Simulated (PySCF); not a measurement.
A series of related compounds: `C=C[P@H](=S)C[SiH3]`, C₃H₉PSSi; SMILES CC(C)[PH](=S)C(C)C, C₆H₁₅PS; `CC([P@H](C=C)=S)C`, C₅H₁₁PS; SMILES S=[P@@H](CCC)C[SiH3], C₄H₁₃PSSi; SMILES CC(C)[P@H](=S)C[SiH3], C₄H₁₃PSSi.

- coordinates at the GFN2-xTB level
- PBE0/pcSseg-1 with gauge-including orbitals
- program: PySCF 2.14.0 with density-fitted response routines
- one conformer, isolated molecule, non-relativistic, one averaged value for each set of equivalent atoms

Shifts are taken against calculated references (same method and geometry level): 33S (503.73 ppm) vs CS2; 31P (318.38 ppm) vs H3PO4.

(1) How does the 33S shift change along the series?

(2) How does the 31P shift change along the series?

Answers

(1) 
```csv
compound,change,δ (ppm),HOMO–LUMO gap (eV)
C=C[P@H](=S)C[SiH3],iPr replaced by vinyl,-223,5.63
CC(C)[PH](=S)C(C)C,CH2SiH3 replaced by iPr,-330,7.12
C=C[P@H](=S)C(C)C,CH2SiH3 replaced by vinyl,-377,5.78
CCC[P@H](=S)C[SiH3],iPr replaced by nPr,-292,6.94
CC(C)[P@H](=S)C[SiH3],base,-311,6.89
```

(2) 
| compound | change | δ (ppm) | HOMO–LUMO gap (eV) |
| --- | --- | --- | --- |
| C=C[P@H](=S)C[SiH3] | iPr replaced by vinyl | 11.6 | 5.63 |
| CC(C)[PH](=S)C(C)C | CH2SiH3 replaced by iPr | 41.1 | 7.12 |
| C=C[P@H](=S)C(C)C | CH2SiH3 replaced by vinyl | 8.8 | 5.78 |
| CCC[P@H](=S)C[SiH3] | iPr replaced by nPr | -7.1 | 6.94 |
| CC(C)[P@H](=S)C[SiH3] | base | 14.6 | 6.89 |

Time and hardware: 5 timed runs behind this (PBE0/pcSseg-1 NMR shielding; inputs of 15 to 23 atoms) took 27 to 60 s of wall time each (median 45 s), on one thread of Arm Neoverse V1 or Arm Neoverse V2 (where recorded). Some hosts were shared with other jobs.
